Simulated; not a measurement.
Species: the polonium ion Po33+. Configuration: [Kr] 4d10 4f5.

Calculated with a radial shooting solver on a logarithmic mesh with Libxc functionals: scalar-relativistic Kohn-Sham, BLYP, spin-unpolarised, spherical densities, point nucleus.

Energy parts (eV):
total: -588395.49
kinetic: 672246.19
electron-nucleus: -1410242.41
Hartree: 159272.44
exchange-correlation: -9671.71

Orbitals (lengths in bohr, moments of r in powers of bohr; r(90%) holds 90 % of the orbital's charge):
\begin{tabular}{lrrr}
orbital & occ. & eigenvalue (eV) & r(90%) \\ \hline
1s & 2 & -94505.37 & 0.0285 \\
2s & 2 & -18044.05 & 0.102 \\
2p & 6 & -15564.40 & 0.0974 \\
3s & 2 & -5282.670 & 0.247 \\
3p & 6 & -4575.871 & 0.255 \\
3d & 10 & -3882.526 & 0.239 \\
4s & 2 & -2055.789 & 0.505 \\
4p & 6 & -1811.310 & 0.536 \\
4d & 10 & -1543.527 & 0.556 \\
4f & 5 & -1264.633 & 0.546 \\
\end{tabular}

The highest occupied level is 4f at -1264.6 eV. The density falls to 0.001 e/bohr^3 at r = 1.12 bohr. Summed over all electrons, <r^2> = 4.215 bohr^2, which gives a Langevin (diamagnetic) susceptibility term of -3.34 x 10^-6 cm^3/mol. For comparison, the ionisation energy in NIST's Atomic Spectra Database is 1320 eV (theoretical). In exact Kohn-Sham theory the highest level is minus the ionisation energy; the functional's error, spin-orbit coupling or QED terms that a run lacks, the filling of open shells and the uncertainty of a tabulated value can all part the two.

Beside tabulated values, note that spin-unpolarised runs miss the spin-polarisation part of the exchange energy of open shells, and scalar-relativistic runs lack spin-orbit coupling.

The calculation behind this took 0.13 s of wall time on one thread (processor not recorded).
